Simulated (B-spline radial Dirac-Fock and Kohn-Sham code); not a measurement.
**EELS cross sections of the Fr O3 (5p3/2) edge**

System: atomic francium, [Rn] 7s1. The computed values come from a radial B-spline solver: the first Born approximation with generalised oscillator strengths from a Dirac-Hartree-Slater potential (longitudinal and transverse terms; continuum final states only, so no white lines or fine structure). The edge is taken at 140.0 eV (tabulated value).

Edge shape dσ/dE in barn per eV:

```
E − edge (eV)  60 kV, 20 mrad  120 kV, 10 mrad  120 kV, 50 mrad
            1             367              192              352
            3             492              231              542
            6            1010              403             1310
           10             485              214              595
           15             356              163              436
           20             296              137              371
           30             216              102              286
           40             167             80.0              232
           50             133             65.1              197
           65            99.7             49.6              163
           80            77.0             39.0              137
          100            57.0             29.8              111
          125            41.5             22.4             85.3
          150            31.8             17.6             65.5
          200            20.7             11.7             40.3
          250            14.6             8.28             26.8
          300            10.7             6.07             18.9
```

For the first setting the maximum lies 6 eV above the edge. The intensity 300 eV above the edge is 1.1 % of the maximum.
